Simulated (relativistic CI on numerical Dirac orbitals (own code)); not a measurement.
**Line list: Electric-dipole lines, Mt XCII**

Method of calculation: Dirac-Coulomb-Breit CI, orbitals from a KLI potential per configuration, model QED (radiative potential, 1s self-energy scaled to tabulated hydrogen-like ionisation energies), unscaled Slater integrals (own radial code, finite nucleus).

Configurations in the expansion (outside the closed core [Ne]): 3s2.3p6, 3s2.3p5.3d, 3s.3p6.3d, 3s2.3p5.4s, 3s2.3p5.4p, 3s2.3p5.4d, 3s2.3p5.4f, 3s.3p6.4s, 3p6.3d2, 3p5.3d3, 3p5.3d2.4s, 3p5.3d2.4p, 3p5.3d2.4d, 3p5.3d2.4f, 3p6.3d.4s, 3p5.3d.4s2, 3p5.3d.4s.4p, 3p5.3d.4s.4d, 3p5.3d.4s.4f. Double excitations out of closed p, d and f shells are left out; levels of such configurations are missing from the list, as are those of other unlisted configurations, and high levels can miss mixing partners.

| λ vac (nm) | Lower | Upper | A (s⁻¹) | E lower (eV) | E upper (eV) |
| --- | --- | --- | --- | --- | --- |
| 0.17777 | 3s2.3p6 1S_0 [1] | 3s2.3p5.4d 1P°_1 [34] | 1.13e+15 | 0.0 | 6974.6 |
| 0.18437 | 3s2.3p5.3d 3F°_2 [10] | 3s2.3p5.4f 3G_3 [136] | 1.15e+15 | 2915.7 | 9640.4 |
| 0.18467 | 3s2.3p5.3d 3P°_0 [2] | 3s2.3p5.4f 3D_1 [40] | 5.84e+14 | 397.5 | 7111.2 |
| 0.18476 | 3s2.3p5.3d 3F°_3 [4] | 3s2.3p5.4f 3F_3 [43] | 2.31e+14 | 419.3 | 7129.9 |
| 0.18487 | 3s2.3p5.3d 3P°_1 [3] | 3s2.3p5.4f 3D_2 [42] | 7.09e+14 | 418.3 | 7124.9 |
| 0.18499 | 3s2.3p5.3d 3D°_2 [5] | 3s2.3p5.4f 3F_3 [43] | 9.12e+14 | 427.7 | 7129.9 |
| 0.18501 | 3s2.3p5.3d 3F°_3 [4] | 3s2.3p5.4f 3G_4 [41] | 1.14e+15 | 419.3 | 7120.9 |
| 0.18513 | 3s2.3p5.3d 3D°_2 [5] | 3s2.3p5.4f 3D_2 [42] | 4.02e+14 | 427.7 | 7124.9 |
| 0.18525 | 3s2.3p5.3d 3P°_1 [3] | 3s2.3p5.4f 3D_1 [40] | 5.51e+14 | 418.3 | 7111.2 |
| 0.18584 | 3s2.3p5.3d 3D°_1 [11] | 3s2.3p5.4f 3F_2 [137] | 1.02e+15 | 2980.7 | 9652.2 |
| 0.19589 | 3s2.3p5.3d 3P°_2 [14] | 3s2.3p5.4f 3D_3 [139] | 1.10e+15 | 3387.8 | 9717.3 |
| 0.19606 | 3s2.3p5.3d 3F°_3 [15] | 3s2.3p5.4f 3G_4 [140] | 1.14e+15 | 3395.5 | 9719.4 |
| 0.19629 | 3s2.3p5.3d 3F°_4 [6] | 3s2.3p5.4f 3G_5 [48] | 1.14e+15 | 874.6 | 7190.9 |
| 0.19633 | 3s2.3p5.3d 1D°_2 [7] | 3s2.3p5.4f 1F_3 [49] | 9.45e+14 | 885.0 | 7200.1 |
| 0.19664 | 3s2.3p5.3d 3D°_3 [8] | 3s2.3p5.4f 3F_4 [50] | 1.02e+15 | 902.5 | 7207.8 |
| 0.19796 | 3s2.3p5.3d 1P°_1 [9] | 3s2.3p5.4f 1D_2 [51] | 9.17e+14 | 950.6 | 7213.6 |
| 0.22694 | 3s2.3p6 1S_0 [1] | 3s2.3p5.4s 1P°_1 [19] | 2.54e+14 | 0.0 | 5463.2 |
| 0.41595 | 3s2.3p6 1S_0 [1] | 3s2.3p5.3d 3D°_1 [11] | 1.24e+14 | 0.0 | 2980.7 |
| 0.41697 | 3p6.3d2 1G_4 [46] | 3p5.3d3 1G°_4 [149] | 1.42e+14 | 7167.8 | 10141.3 |
| 0.42232 | 3s2.3p5.3d 1D°_2 [7] | 3s.3p6.3d 1D_2 [17] | 8.30e+13 | 885.0 | 3820.7 |
| 0.42418 | 3s2.3p5.4s 3P°_2 [18] | 3s.3p6.4s 3S_1 [115] | 1.84e+14 | 5456.0 | 8378.9 |
| 0.42425 | 3s2.3p5.3d 3F°_3 [4] | 3s.3p6.3d 3D_2 [13] | 1.50e+14 | 419.3 | 3341.7 |
| 0.42450 | 3s2.3p5.3d 3F°_4 [6] | 3s.3p6.3d 3D_3 [16] | 1.37e+14 | 874.6 | 3795.3 |
| 0.42486 | 3s2.3p5.3d 3D°_3 [8] | 3s.3p6.3d 1D_2 [17] | 6.62e+13 | 902.5 | 3820.7 |
| 0.42600 | 3s2.3p5.3d 3P°_1 [3] | 3s.3p6.3d 3D_1 [12] | 8.63e+13 | 418.3 | 3328.8 |
| 0.42738 | 3s2.3p5.3d 3D°_2 [5] | 3s.3p6.3d 3D_1 [12] | 8.73e+13 | 427.7 | 3328.8 |
| 0.42860 | 3s2.3p5.3d 3D°_3 [8] | 3s.3p6.3d 3D_3 [16] | 5.69e+13 | 902.5 | 3795.3 |
| 1.0621 | 3s2.3p5.4p 3D_2 [21] | 3s2.3p5.4d 3F°_3 [30] | 2.26e+13 | 5615.7 | 6783.0 |
| 1.0926 | 3s2.3p5.4s 3P°_2 [18] | 3s2.3p5.4p 3D_3 [23] | 2.26e+13 | 5456.0 | 6590.7 |
| 1.3043 | 3s2.3p6 1S_0 [1] | 3s2.3p5.3d 1P°_1 [9] | 7.49e+12 | 0.0 | 950.6 |

Terms are leading LS components. Brackets give the number of a level in order of energy, since labels repeat. The list gives strong lines, with weight on those to low levels, without lines whose two gauges differ by over a factor of 2.5, among the lowest 200 of 1944 levels, so that lines to higher ones, which can be the strongest, are missing. Levels whose partners in the same complex of configurations lie outside the list can be far off, and so can their lines. Rates are taken at the computed energies, electric ones in the length gauge.

At this charge energies of transitions that change n are usually good to better than 1 %, and those within a shell (Δn = 0) to a few per cent.

LS names give the leading component of a level, which can be under half, so a name can repeat, a term be missing and a line seem to break the LS rules.

The calculation behind this took 1.1 s on one thread of Intel Xeon 6975P-C (Granite Rapids). The host was shared with other jobs, which can slow a run.
